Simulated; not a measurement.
Results of a calculation; reference values are marked as such.
Cm III, 94 electrons, occupied as [Rn] 5f8. Level of theory: Dirac Kohn-Sham, PBE, spin-unpolarised, spherical densities, point nucleus; open shells fill j = l - 1/2 first (a radial shooting solver on a logarithmic mesh with Libxc functionals).

Unscreened Slater integrals over Kohn-Sham orbitals (cm^-1). Large and small components are both included.

F0(5f7/2,5f7/2): 154750
F2(5f7/2,5f7/2): 74955
F4(5f7/2,5f7/2): 48319
F6(5f7/2,5f7/2): 35256
F0(5f7/2,5f5/2): 157370
F2(5f7/2,5f5/2): 76361
F4(5f7/2,5f5/2): 49277
G2(5f7/2,5f5/2): 76258
G4(5f7/2,5f5/2): 49224
G6(5f7/2,5f5/2): 35939
F0(5f7/2,6p3/2): 124500
F2(5f7/2,6p3/2): 54777
G2(5f7/2,6p3/2): 37338
G4(5f7/2,6p3/2): 27143
F0(5f7/2,6p1/2): 138420
G4(5f7/2,6p1/2): 35790
F0(5f5/2,5f5/2): 160090
F2(5f5/2,5f5/2): 77901
F4(5f5/2,5f5/2): 50341
F0(5f5/2,6p3/2): 125750
F2(5f5/2,6p3/2): 54441
G2(5f5/2,6p3/2): 35928
G4(5f5/2,6p3/2): 26302
F0(5f5/2,6p1/2): 140140
G2(5f5/2,6p1/2): 49172
F0(6p3/2,6p3/2): 111190
F2(6p3/2,6p3/2): 60694
F0(6p3/2,6p1/2): 119100
G2(6p3/2,6p1/2): 60405
F0(6p1/2,6p1/2): 129820

The run behind this took 0.29 s (wall time) on one thread (processor not recorded).
